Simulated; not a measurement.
The cluster Sn3. Charge 0, multiplicity 1. Geometry relaxed at PBE0-D4/def2-SVP.

Cartesian coordinates in Å:
```
Sn -0.139 0.731 1.667
Sn 1.239 -0.600 -0.216
Sn -1.100 -0.131 -1.451
```

In the def2 sets Sn takes a core potential; there is no spin–orbit coupling. The restricted singlet is unstable towards broken spin symmetry at other levels; at PBE0-D4/def2-SVP this wasn't settled. The geometry of the singlet was relaxed on an unsound state (restricted singlet, unstable towards broken spin symmetry at other levels and untested here). At PBE0-D4/def2-TZVP a triplet of charge 0 lies 0.21 eV below the restricted singlet, each at its own geometry. The structure comes from a short search, and lower isomers may exist.

(1) Estimate the harmonic wavenumbers at RKS PBE0-D4/def2-SVP (unscaled). Is this a minimum?

Results:

(1) 74, 200, 208 cm⁻¹. Yes, no mode is imaginary beyond noise. Zero-point energy 2.9 kJ/mol. Hardware: 4 threads of Arm Neoverse V1 on a shared host. Wall time 15 s.
